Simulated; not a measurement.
Results of a calculation; reference values are marked as such.
Species: neutral lawrencium. Configuration: [Rn] 5f14 7s2 7p1 (the NIST ground configuration).

Code: a radial shooting solver on a logarithmic mesh with Libxc functionals. Model: non-relativistic Kohn-Sham, PBEsol, spin-unpolarised, spherical densities, point nucleus; relativity is left out, which matters for an element this heavy.

Energy parts (eV):
| part | energy |
|---|---|
| total | -913131.78 |
| kinetic | 912953.02 |
| electron-nucleus | -2167158.58 |
| Hartree | 355192.97 |
| exchange-correlation | -14119.19 |

Orbitals (lengths in bohr, moments of r in powers of bohr; <r^-3> diverges for s and p1/2):
1s: occ. 2; eigenvalue (eV) -126982.6
2s: occ. 2; eigenvalue (eV) -22530.84
2p: occ. 6; eigenvalue (eV) -21884.05; <r^-3> 40030
3s: occ. 2; eigenvalue (eV) -5886.585
3p: occ. 6; eigenvalue (eV) -5561.652; <r^-3> 9286
3d: occ. 10; eigenvalue (eV) -4953.802; <r^-3> 1712
4s: occ. 2; eigenvalue (eV) -1569.389
4p: occ. 6; eigenvalue (eV) -1413.237; <r^-3> 2535
4d: occ. 10; eigenvalue (eV) -1120.253; <r^-3> 435.9
4f: occ. 14; eigenvalue (eV) -709.2707; <r^-3> 119.4
5s: occ. 2; eigenvalue (eV) -346.5078
5p: occ. 6; eigenvalue (eV) -281.6528; <r^-3> 662.5
5d: occ. 10; eigenvalue (eV) -165.7240; <r^-3> 98.05
6s: occ. 2; eigenvalue (eV) -48.2200
6p: occ. 6; eigenvalue (eV) -30.2472; <r^-3> 95.51
5f: occ. 14; eigenvalue (eV) -26.2152; <r^-3> 16.32
6d: occ. 0; eigenvalue (eV) -5.6094; <r^-3> 6.205
7s: occ. 2; eigenvalue (eV) -5.0360
7p: occ. 1; eigenvalue (eV) -2.2953; <r^-3> 7.003

The highest occupied level is 7p at -2.295 eV. The configuration is held as typed, so some empty levels lie below it. The electron density at the nucleus is 7.913e+05 e/bohr^3. Summed over all electrons, <r^2> = 114.5 bohr^2, which gives a Langevin (diamagnetic) susceptibility term of -90.7 x 10^-6 cm^3/mol.

Run time: the calculation behind this took 0.23 s of wall time on one thread (processor not recorded).
